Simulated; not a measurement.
`COB(N)F` + NH₃ → `COB(N)N` + H–F  (ligand exchange at a B–F bond)

Computed with an electronic-structure code on PBE0-D4/def2-TZVP structures; ΔE is electronic, products minus reactants. CCSD(T)/CBS is the MP2 limit (def2-TZVPP, def2-QZVPP) plus CCSD(T) − MP2 in def2-TZVPP, frozen cores. This one scheme is used for every species. Functionals use def2-TZVPP. Each species was taken in one conformer, which may not be the lowest.

`COB(N)F`:

Cartesian coordinates in Å:
```
C 0.392 1.168 1.160
O 0.210 0.665 -0.147
B -0.204 -0.615 -0.341
N -0.383 -1.121 -1.634
F -0.448 -1.411 0.716
H 0.687 2.213 1.071
H 1.177 0.622 1.691
H -0.530 1.107 1.744
H -0.214 -0.567 -2.453
H -0.688 -2.061 -1.807
```

NH₃:

```xyz
4

N    -0.221   -0.100   -0.143
H     0.035   -0.708    0.625
H     0.596   -0.006   -0.733
H    -0.409    0.814    0.251
```

`COB(N)N`:

```xyz
12

C     1.034    0.637   -1.351
O     1.026   -0.123   -0.176
B    -0.142   -0.314    0.535
N    -1.376    0.249    0.112
N    -0.036   -1.102    1.707
H     2.053    0.650   -1.741
H     0.381    0.208   -2.121
H     0.726    1.675   -1.169
H    -2.234    0.122    0.614
H    -1.473    0.807   -0.714
H     0.844   -1.492    1.989
H    -0.802   -1.319    2.316
```

H–F:

Z-matrix (Å, degrees):
```
F
H 1 0.920
```

| level | ΔE (eV) |
| --- | --- |
| PBE0-D4 | 0.63 |
| ωB97X-V | 0.69 |
| B2PLYP | 0.71 |
| PBE | 0.67 |
| r2SCAN | 0.72 |
| HF/def2-TZVPP | 0.84 |
| CCSD/def2-TZVPP | 0.68 |
| CCSD(T)/def2-TZVPP | 0.66 |

Task: What does CCSD(T)/CBS give? (Estimate.)

Result: the program gave: +0.62 eV. The listed levels differ from it by 0.01, 0.07, 0.09, 0.05, 0.10, 0.22, 0.06, 0.04 eV.

Largest T1 diagnostic among the species: 0.011.

The D4 term adds −0.06 eV with B3LYP and −0.03 eV with PBE0; it sums over pairs of atoms, weighted by their polarisabilities, and B3LYP, whose exchange is more repulsive, gets the larger term. In def2-TZVPP, CCSD(T) changes the Hartree–Fock value by −0.17 eV (the triples alone add −0.02 eV) and MP2 changes it by −0.22 eV.

B3LYP here is the variant with VWN-RPA as its local correlation; programs differ in this.

CCSD(T)/CBS has its own doubt, a few kJ/mol and more with outer-core shells, so smaller differences from it don't rank the levels.

Wall-clock times of runs on species here (2 to 12 atoms): PBE0-D4/def2-TZVPP single point (4 runs), 0.15 to 4.3 s each on 2 to 4 threads; wB97X-V/def2-TZVPP single point (4 runs), 0.4 to 9 s each on 2 to 4 threads; PBE0-D4/def2-TZVP relaxation (4 runs), 0.76 to 20 s each on 2 to 4 threads, plus one NVIDIA H100 GPU for one of the runs; MP2/def2-QZVPP single point, 19 s on 4 threads. They ran on AMD EPYC 7R13 or Arm Neoverse V2 (where recorded). Some hosts and some GPUs were shared with other jobs. The program was a development build.
